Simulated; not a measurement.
Molecular dynamics of CH$_{5}$BO$_{2}$

Input:

```yaml
crystal:
  periodic: [false, false, false]
  atoms:
    - { symbol: B, position_ang: [0.104361, -0.254501, 0.070551] }
    - { symbol: C, position_ang: [-0.06252, -0.008347, 1.618703] }
    - { symbol: H, position_ang: [-1.106419, 0.001312, 1.967624] }
    - { symbol: H, position_ang: [0.474313, -0.7913, 2.178987] }
    - { symbol: H, position_ang: [0.403486, 0.94784, 1.90405] }
    - { symbol: O, position_ang: [1.346976, -0.155679, -0.474492] }
    - { symbol: H, position_ang: [1.327899, -0.338051, -1.420747] }
    - { symbol: O, position_ang: [-0.924912, -0.574654, -0.773603] }
    - { symbol: H, position_ang: [-1.773083, -0.625221, -0.325972] }
basis:
  gaussian: { orbitals: def2-SVP }
hamiltonian:
  xc: pbe0
  dispersion: d4
md:
  timestep: 0.25
  n_steps: 300
  ensemble: nve
  temperature: 300.0
  initial_velocities: maxwell_boltzmann
  seed: 293579
```

Run as:

```bash
$ dft run input.yaml --threads 2 --pin off --max-ram 3072MiB --backend cpu --events-out ev --progress --plain --runs-dir out
```

It starts from a relaxed structure.

Output, in part (step lines, the closing report, with atoms numbered from 0):

```
md step     0: t =     0.00 fs  T =   300.0 K  F+E_penalty+E_count = -5881.24829237 eV  E_kin = 0.271446 eV  conserved = -5880.97684637 eV  (23 SCF iters)
md step     1: t =     0.25 fs  T =   297.1 K  F+E_penalty+E_count = -5881.24561762 eV  E_kin = 0.268797 eV  conserved = -5880.97682054 eV  (25 SCF iters)
md step     2: t =     0.50 fs  T =   288.9 K  F+E_penalty+E_count = -5881.23813739 eV  E_kin = 0.261368 eV  conserved = -5880.97676945 eV  (25 SCF iters)
md step     3: t =     0.75 fs  T =   276.2 K  F+E_penalty+E_count = -5881.22662522 eV  E_kin = 0.249924 eV  conserved = -5880.97670077 eV  (25 SCF iters)
md step     4: t =     1.00 fs  T =   260.3 K  F+E_penalty+E_count = -5881.21214385 eV  E_kin = 0.235521 eV  conserved = -5880.97662268 eV  (25 SCF iters)
md step     5: t =     1.25 fs  T =   242.4 K  F+E_penalty+E_count = -5881.19591594 eV  E_kin = 0.219373 eV  conserved = -5880.97654285 eV  (25 SCF iters)
md step     6: t =     1.50 fs  T =   224.1 K  F+E_penalty+E_count = -5881.17920005 eV  E_kin = 0.202732 eV  conserved = -5880.97646822 eV  (25 SCF iters)
md step     7: t =     1.75 fs  T =   206.4 K  F+E_penalty+E_count = -5881.16317998 eV  E_kin = 0.186776 eV  conserved = -5880.97640430 eV  (25 SCF iters)
[... lines left out ...]
md step   297: t =    74.25 fs  T =   112.5 K  F+E_penalty+E_count = -5881.07815395 eV  E_kin = 0.101789 eV  conserved = -5880.97636543 eV  (22 SCF iters)
md step   298: t =    74.50 fs  T =   111.0 K  F+E_penalty+E_count = -5881.07675488 eV  E_kin = 0.100390 eV  conserved = -5880.97636475 eV  (22 SCF iters)
md step   299: t =    74.75 fs  T =   112.3 K  F+E_penalty+E_count = -5881.07801566 eV  E_kin = 0.101626 eV  conserved = -5880.97638976 eV  (22 SCF iters)
md step   300: t =    75.00 fs  T =   116.2 K  F+E_penalty+E_count = -5881.08154045 eV  E_kin = 0.105106 eV  conserved = -5880.97643465 eV  (25 SCF iters)
Total energy: -5881.08156279 eV, -216.1257610922 hartree
Atom 0 at     0.106504    -0.233629     0.097762 Å, force    -0.475358    -0.502602    -2.154855 eV/Å
Atom 1 at    -0.064325    -0.011548     1.592519 Å, force     0.176424     0.958680     0.833381 eV/Å
Atom 2 at    -1.032791     0.291789     1.968581 Å, force    -0.812564    -0.263164    -0.029425 eV/Å
Atom 3 at     0.247969    -0.930379     2.066882 Å, force     0.192858    -0.572273     0.637816 eV/Å
Atom 4 at     0.580630     0.800736     1.940191 Å, force     0.514607    -0.055616     0.042001 eV/Å
Atom 5 at     1.343936    -0.152156    -0.471283 Å, force    -0.084047     0.341037     0.461076 eV/Å
Atom 6 at     1.273362    -0.154201    -1.426422 Å, force     0.019586    -0.250025    -0.315238 eV/Å
Atom 7 at    -0.921281    -0.603095    -0.768767 Å, force     2.093784     0.376451    -0.263654 eV/Å
Atom 8 at    -1.753834    -0.603552    -0.352794 Å, force    -1.625291    -0.032488     0.788898 eV/Å
Dipole moment:    -0.311842     0.039259     0.045610 e Å
```

The steps, from the saved trajectory:

```json
{"time (fs)": "0", "T (K)": "300", "potential energy less start (eV)": "0.000", "conserved less start (meV/atom)": "0.00"}
{"time (fs)": "2.5", "T (K)": "168", "potential energy less start (eV)": "0.120", "conserved less start (meV/atom)": "0.06"}
{"time (fs)": "5", "T (K)": "163", "potential energy less start (eV)": "0.124", "conserved less start (meV/atom)": "0.02"}
{"time (fs)": "7.5", "T (K)": "97", "potential energy less start (eV)": "0.184", "conserved less start (meV/atom)": "0.05"}
{"time (fs)": "10", "T (K)": "142", "potential energy less start (eV)": "0.144", "conserved less start (meV/atom)": "0.03"}
{"time (fs)": "12.5", "T (K)": "144", "potential energy less start (eV)": "0.141", "conserved less start (meV/atom)": "0.03"}
{"time (fs)": "15", "T (K)": "82", "potential energy less start (eV)": "0.198", "conserved less start (meV/atom)": "0.06"}
{"time (fs)": "17.5", "T (K)": "110", "potential energy less start (eV)": "0.172", "conserved less start (meV/atom)": "0.02"}
{"time (fs)": "20", "T (K)": "115", "potential energy less start (eV)": "0.168", "conserved less start (meV/atom)": "0.05"}
{"time (fs)": "22.5", "T (K)": "204", "potential energy less start (eV)": "0.087", "conserved less start (meV/atom)": "0.03"}
{"time (fs)": "25", "T (K)": "196", "potential energy less start (eV)": "0.095", "conserved less start (meV/atom)": "0.03"}
{"time (fs)": "27.5", "T (K)": "160", "potential energy less start (eV)": "0.127", "conserved less start (meV/atom)": "0.04"}
{"time (fs)": "30", "T (K)": "143", "potential energy less start (eV)": "0.142", "conserved less start (meV/atom)": "0.03"}
{"time (fs)": "32.5", "T (K)": "189", "potential energy less start (eV)": "0.101", "conserved less start (meV/atom)": "0.03"}
{"time (fs)": "35", "T (K)": "174", "potential energy less start (eV)": "0.114", "conserved less start (meV/atom)": "0.04"}
{"time (fs)": "37.5", "T (K)": "167", "potential energy less start (eV)": "0.120", "conserved less start (meV/atom)": "0.03"}
{"time (fs)": "40", "T (K)": "69", "potential energy less start (eV)": "0.210", "conserved less start (meV/atom)": "0.06"}
{"time (fs)": "42.5", "T (K)": "140", "potential energy less start (eV)": "0.145", "conserved less start (meV/atom)": "0.01"}
{"time (fs)": "45", "T (K)": "132", "potential energy less start (eV)": "0.152", "conserved less start (meV/atom)": "0.05"}
{"time (fs)": "47.5", "T (K)": "191", "potential energy less start (eV)": "0.099", "conserved less start (meV/atom)": "0.02"}
{"time (fs)": "50", "T (K)": "155", "potential energy less start (eV)": "0.131", "conserved less start (meV/atom)": "0.03"}
{"time (fs)": "52.5", "T (K)": "108", "potential energy less start (eV)": "0.175", "conserved less start (meV/atom)": "0.05"}
{"time (fs)": "55", "T (K)": "167", "potential energy less start (eV)": "0.120", "conserved less start (meV/atom)": "0.02"}
{"time (fs)": "57.5", "T (K)": "166", "potential energy less start (eV)": "0.122", "conserved less start (meV/atom)": "0.06"}
{"time (fs)": "60", "T (K)": "217", "potential energy less start (eV)": "0.075", "conserved less start (meV/atom)": "0.02"}
{"time (fs)": "62.5", "T (K)": "124", "potential energy less start (eV)": "0.160", "conserved less start (meV/atom)": "0.05"}
{"time (fs)": "65", "T (K)": "114", "potential energy less start (eV)": "0.169", "conserved less start (meV/atom)": "0.04"}
{"time (fs)": "67.5", "T (K)": "140", "potential energy less start (eV)": "0.145", "conserved less start (meV/atom)": "0.02"}
{"time (fs)": "70", "T (K)": "148", "potential energy less start (eV)": "0.138", "conserved less start (meV/atom)": "0.04"}
{"time (fs)": "72.5", "T (K)": "163", "potential energy less start (eV)": "0.124", "conserved less start (meV/atom)": "0.02"}
{"time (fs)": "75", "T (K)": "116", "potential energy less start (eV)": "0.167", "conserved less start (meV/atom)": "0.05"}
```

All steps were run. The conserved energy stayed within 0.072 meV per atom of its start (net change 0.046 meV per atom), so the integration is sound. Over the second half the temperature averaged 0.48 of the 300 K drawn at the start: a run that starts near a minimum puts about half its kinetic energy into the potential. A run of 0.075 ps of so small a system gives no equilibrium averages.

The same pairs are bonded in the first frame and the last. Pairs count as bonded within 1.25 times the sum of covalent radii (0.12 Å more for H–H).

Last frame:

```xyz
9
Properties=species:S:1:pos:R:3
B 0.106 -0.234 0.098
C -0.064 -0.011 1.593
H -1.033 0.292 1.969
H 0.248 -0.930 2.067
H 0.581 0.801 1.940
O 1.344 -0.152 -0.471
H 1.273 -0.154 -1.426
O -0.921 -0.603 -0.769
H -1.754 -0.604 -0.353
```

Run time: 5.8 min on 2 threads of Arm Neoverse V2 (shared host), peak memory 0.15 GiB.
